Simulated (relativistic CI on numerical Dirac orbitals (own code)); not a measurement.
**Line list: Electric-dipole lines, Db LXXVIII**

These numbers are calculated, not measured: Dirac-Coulomb-Breit CI, separate exchange-only KLI orbitals for each configuration, a model potential for QED, unscaled Slater integrals (own radial code, finite nucleus).

Configurations in the expansion (outside the closed core [Ne]): 3s2 3p6 3d10, 3s2 3p6 3d9 4s, 3s2 3p6 3d9 4p, 3s2 3p6 3d9 4d, 3s2 3p5 3d10 4s, 3s2 3p6 3d9 4f, 3s2 3p6 3d8 4s2, 3s2 3p5 3d10 4p, 3s2 3p6 3d8 4s 4p, 3s2 3p5 3d10 4d, 3s2 3p6 3d8 4s 4d, 3s2 3p6 3d9 5s, 3s2 3p6 3d8 4p2, 3s2 3p5 3d9 4s2, 3s2 3p5 3d10 4f, 3s2 3p6 3d9 5p, 3s 3p6 3d10 4s, 3s2 3p6 3d8 4p 4d, 3s2 3p6 3d9 5d, 3s2 3p5 3d9 4s 4p, 3s2 3p6 3d9 5f, 3s2 3p6 3d9 5g, 3s2 3p6 3d8 4d2, 3s 3p6 3d10 4p, 3s2 3p5 3d9 4s 4d, 3s2 3p5 3d9 4p2, 3s2 3p4 3d10 4s2, 3s2 3p6 3d9 6s, 3s 3p6 3d9 4s2, 3s2 3p5 3d10 5s, 3s2 3p5 3d9 4p 4d, 3s2 3p6 3d9 6p, 3s 3p6 3d10 4d, 3s2 3p6 3d9 6d, 3s2 3p4 3d10 4s 4p, 3s2 3p5 3d10 5p. Levels of other configurations are missing.

```
λ vac (nm)                      Lower                       Upper   A (s⁻¹)  log gf  S velocity/length
   0.21502      3s2 3p6 3d10 1S_0 [1]  3s2 3p5 3d10 4d 1P°_1 [69]  6.39e+14    0.12               0.98
   0.22835      3s2 3p6 3d10 1S_0 [1]   3s2 3p6 3d9 4f 1P°_1 [59]  1.86e+15    0.64               0.96
   0.24186      3s2 3p6 3d10 1S_0 [1]   3s2 3p6 3d9 4f 1P°_1 [47]  1.53e+15    0.60               0.96
   0.53056   3s2 3p6 3d9 4d 3G_4 [18]  3s2 3p6 3d9 5f 3H°_5 [110]  9.12e+13    0.63               0.99
   0.55581   3s2 3p6 3d9 4d 3G_5 [27]  3s2 3p6 3d9 5f 3H°_6 [114]  9.86e+13    0.77               0.99
   0.60715  3s2 3p6 3d9 4f 3H°_4 [55]   3s2 3p6 3d9 5g 3I_5 [173]  1.69e+14    1.01               1.00
   0.60764  3s2 3p6 3d9 4f 3H°_5 [37]   3s2 3p6 3d9 5g 3I_6 [127]  1.69e+14    1.08               1.00
   0.60946  3s2 3p6 3d9 4f 3G°_4 [40]   3s2 3p6 3d9 5g 3H_5 [130]  1.43e+14    0.94               1.00
   0.61630  3s2 3p6 3d9 4f 3H°_6 [42]   3s2 3p6 3d9 5g 3I_7 [132]  1.71e+14    1.17               0.99
   0.61721  3s2 3p6 3d9 4f 3H°_5 [61]   3s2 3p6 3d9 5g 3I_6 [178]  1.71e+14    1.10               0.99
   0.61835  3s2 3p6 3d9 4f 3F°_4 [44]   3s2 3p6 3d9 5g 3G_5 [137]  1.41e+14    0.95               0.99
   0.61872  3s2 3p6 3d9 4f 3G°_4 [63]   3s2 3p6 3d9 5g 3H_5 [180]  1.59e+14    1.00               0.99
   0.61914  3s2 3p6 3d9 4f 3G°_5 [45]   3s2 3p6 3d9 5g 3H_6 [136]  1.54e+14    1.06               0.99
    1.3277   3s2 3p6 3d9 4p 3F°_2 [8]    3s2 3p6 3d9 4d 3G_3 [32]  1.49e+13    0.44               1.02
    1.3291   3s2 3p6 3d9 4p 3F°_3 [5]    3s2 3p6 3d9 4d 3G_4 [18]  1.48e+13    0.55               1.02
    1.4186    3s2 3p6 3d9 4s 3D_3 [2]   3s2 3p6 3d9 4p 3D°_3 [13]  7.24e+12    0.18               0.99
    1.4321    3s2 3p6 3d9 4s 3D_2 [7]   3s2 3p6 3d9 4p 3F°_3 [23]  1.26e+13    0.43               1.03
    1.4328    3s2 3p6 3d9 4s 3D_3 [2]   3s2 3p6 3d9 4p 3F°_4 [10]  1.25e+13    0.54               1.03
    1.4363    3s2 3p6 3d9 4s 1D_2 [3]   3s2 3p6 3d9 4p 1D°_2 [11]  9.18e+12    0.15               0.99
    3.2499  3s2 3p6 3d9 4p 3F°_4 [10]    3s2 3p6 3d9 4d 3G_5 [27]  1.37e+12    0.38               1.04
```

Terms are leading LS components. Brackets give the number of a level in order of energy, since labels repeat. The list gives strong lines, with weight on those to low levels, among the lowest 400 of 2323 levels, so that lines to higher ones, which can be the strongest, are missing. Levels whose partners in the same complex of configurations lie outside the list can be far off, and so can their lines. Rates are taken at the computed energies, electric ones in the length gauge. A velocity-to-length ratio far from 1 marks an uncertain rate.

At this charge energies of transitions that change n are usually good to better than 1 %, and those within a shell (Δn = 0) to a few per cent.

(1) From the table, what is the radiative lifetime of 3s2 3p5 3d10 4d 1P°_1?

Answers

(1) The listed rates from this level add up to about 6.39e+14 s⁻¹, 99 % of its decay; with all channels τ = 1.54e-15 s.

LS names give the leading component of a level, which can be under half, so a name can repeat, a term be missing and a line seem to break the LS rules.

Run time: the calculation behind this took 3.5 s on one thread (processor not recorded).
